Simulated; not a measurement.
Reaction (formal loss of a carbene): `CB(F)[SiH3]` → `FB[SiH3]` + `[CH2]` (triplet)

Calculated with an electronic-structure code (gas phase, PBE0-D4/def2-TZVP geometries, no zero-point term in ΔE). CCSD(T)/CBS adds triple-zeta CCSD(T) − MP2 to the extrapolated MP2 energy (def2 sets, frozen cores). This one scheme is used for every species. DFT in def2-TZVPP. HSE06 is defined as in plane-wave codes. Triplets are unrestricted, without spin–orbit coupling.

CCSD(T)/CBS gives +492.9 kJ/mol.

(1) Another level gave +480.8 kJ/mol. Which?
A. BLYP/def2-TZVPP
B. B97M-V/def2-TZVPP
C. CCSD(T)/def2-TZVPP
D. HSE06/def2-TZVPP

Largest T1 diagnostic among the species: 0.014.

Results:

(1) C. CCSD(T)/def2-TZVPP 480.8, B97M-V 502.2, BLYP 474.3, HSE06 490.1 kJ/mol.

In def2-TZVPP, CCSD(T) changes the Hartree–Fock value by +138.9 kJ/mol (the triples alone add +11.4 kJ/mol) and MP2 changes it by +152.3 kJ/mol. Leaving LDA and LC-ωPBE aside and taking each functional with its dispersion term where it has one, the values, not all of them listed here, spread over 31.9 kJ/mol, from r2SCAN0-D4 to ωB97X-V. LDA lies +76.0 kJ/mol from PBE without D4. From PBE to PBE0 (25 % exact exchange), in def2-TZVPP and without D4, ΔE moves by −8.3 kJ/mol.

CCSD(T)/CBS has its own doubt, a few kJ/mol and more with outer-core shells, so smaller differences from it don't rank the levels.

Wall times of runs on species here (3 to 10 atoms): LC-wPBE/def2-TZVPP single point, 0.55 s; r2SCAN0-D4/def2-TZVPP single point (3 runs), 0.81 to 6 s each; PBE0-D4/def2-TZVP relaxation (3 runs), 2.4 to 29 s each; PBE0-D4/def2-TZVP vibrational analysis (3 runs), 1.9 s to 2.4 min each. They ran on 2 threads of AMD EPYC 7R13 (where recorded). Some hosts were shared, and the program was a development build.
